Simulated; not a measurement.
Reactions of CH₆FGeN (`[CH3][GeH]([NH2])[F]`).

Computed with an electronic-structure code on PBE0-D4/def2-TZVP structures; ΔE is electronic, products minus reactants. CCSD(T)/CBS adds triple-zeta CCSD(T) − MP2 to the extrapolated MP2 energy (def2 sets, frozen cores). This one scheme is used for every species, atoms too. Functionals use def2-TZVPP. B3LYP here is the variant with VWN-RPA as its local correlation; programs differ in this. Open shells (•) are unrestricted, without spin–orbit coupling. Spin–orbit coupling would lower the free atoms: a little for C, F; clearly for Ge. For Ge, Se outer-core shells are correlated without core-valence functions, so the limit isn't a true one: a few kJ/mol of doubt a bond, and 10 to 20 or more in all where bonds break to atoms. Scalar relativity is left out up to krypton. Each species was taken in one conformer, which may not be the lowest.

```
                                                                                             reaction  B3LYP-D4 (kJ/mol)  MP2/CBS(def2) (kJ/mol)  r2SCAN-D4 (kJ/mol)  PBE0-D4 (kJ/mol)  CCSD(T)/CBS(def2) (kJ/mol)
              `[CH3][GeH]([NH2])[F]` + `C=C(F)[SiH2]O` → `[CH3][Ge]([NH2])([OH])[F]` + `C=C(F)[SiH3]`                 45                      45                  44                43                          43
                                           `[CH3][GeH]([NH2])[F]` + H₂O → `[NH2][GeH]([OH])[F]` + CH₄                -55                     -48                 -57               -49                         -48
                                                        `[CH3][GeH]([NH2])[F]` → CH₄ + `[NH2][Ge][F]`                  6                      38                  30                33                          30
`[CH3][GeH]([NH2])[F]` + `[OH][GeH]([Cl])[CH2]Cl` → `[CH3][GeH]([NH2])[Cl]` + `[OH][GeH]([F])[CH2]Cl`                  0                       0                   0                 0                           0
                                                         `[CH3][GeH]([NH2])[F]` → `CF` + `[NH2][GeH]`                231                     278                 262               254                         258
                                         `[CH3][GeH]([NH2])[F]` + H₂S → `[CH3][GeH]([NH2])[SH]` + H–F                 36                      22                  36                25                          28
                                         `[CH3][GeH]([NH2])[F]` + HCl → `[CH3][GeH]([NH2])[Cl]` + H–F                 -9                     -18                  -8               -16                         -13
                                         `[CH3][GeH]([NH2])[F]` + H₂Se → `[CH3][GeH]([F])[SeH]` + NH₃                -45                     -46                 -46               -48                         -42
                                  `[CH3][GeH]([NH2])[F]` + `F[SiH3]` → `[CH3][GeH]([F])[SiH2]F` + NH₃                 19                      32                  19                13                          26
                                                   `[CH3][GeH]([NH2])[F]` → C• + F• + Ge• + 6 H• + N•               3464                    3524                3465              3450                        3486
```

Largest T1 diagnostic: 0.015, for `[NH2][GeH]`.

Wall times of runs on species here (2 to 11 atoms): PBE0-D4/def2-TZVPP single point (22 runs), 0.15 to 5.5 s each on 2 to 4 threads; B3LYP-D4/def2-TZVPP single point (22 runs), 0.25 to 8 s each on 2 to 4 threads; r2SCAN-D4/def2-TZVPP single point (22 runs), 0.45 to 7.5 s each on 2 to 4 threads; PBE0-D4/def2-TZVP vibrational analysis (16 runs), 0.8 s to 3 min each on 2 to 4 threads; CCSD(T)/def2-TZVPP single point (22 runs), 0.25 s to 5.1 min each on 2 to 4 threads, plus one NVIDIA H100 GPU for one of the runs; PBE0-D4/def2-TZVP relaxation (22 runs), 0.6 s to 1.7 min each on 2 to 4 threads, plus one NVIDIA H100 GPU for one of the runs. They ran on various AMD EPYC and Arm Neoverse processors (where recorded). Some hosts and some GPUs were shared with other jobs. The program was a development build.
